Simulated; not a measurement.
Consider the isomerisation: `CO[SiH](Br)OC` → `CO[Si](C)(O)Br`.

Gas-phase electronic energies from the program, PBE0-D4/def2-TZVP geometries. CCSD(T)/CBS is the MP2 limit (def2-TZVPP, def2-QZVPP) plus CCSD(T) − MP2 in def2-TZVPP, frozen cores. Functionals use def2-TZVPP. For Br outer-core shells are correlated without core-valence functions, which leaves a few kJ/mol of doubt a bond. Scalar relativity is left out up to krypton. One conformer a species, not always the lowest.

```tsv
level	ΔE (kJ/mol)
B2PLYP	-109.9
HF/CBS(def2)	-96.3
```

Question: What does CCSD(T)/CBS give? (Best estimate.)

Answer: The calculation gave: -115.6 kJ/mol. The listed levels differ from it by 5.7, 19.3 kJ/mol.

Largest T1 diagnostic among the species: 0.010.

The D4 term adds −3.5 kJ/mol with B3LYP and −1.9 kJ/mol with PBE0; it sums over pairs of atoms, weighted by their polarisabilities, and B3LYP, whose exchange is more repulsive, gets the larger term. In def2-TZVPP, CCSD(T) changes the Hartree–Fock value by −15.5 kJ/mol (the triples alone add −1.4 kJ/mol) and MP2 changes it by −22.0 kJ/mol.

B3LYP here is the variant with VWN-RPA as its local correlation; programs differ in this.

CCSD(T)/CBS has its own doubt, a few kJ/mol and more with outer-core shells, so smaller differences from it don't rank the levels.

Wall times of runs on species here (13 atoms): PBE0-D4/def2-TZVPP single point (2 runs), 4.7 to 5.5 s each; MP2/def2-QZVPP single point (2 runs), 7 to 9.5 s each; CCSD(T)/def2-TZVPP single point (2 runs), 9 to 11 s each; PBE0-D4/def2-TZVP relaxation (2 runs), 49 to 51 s each. They ran on one NVIDIA H100 GPU, with 2 threads of AMD EPYC 7R13. The hosts and some GPUs were shared, and the program was a development build.
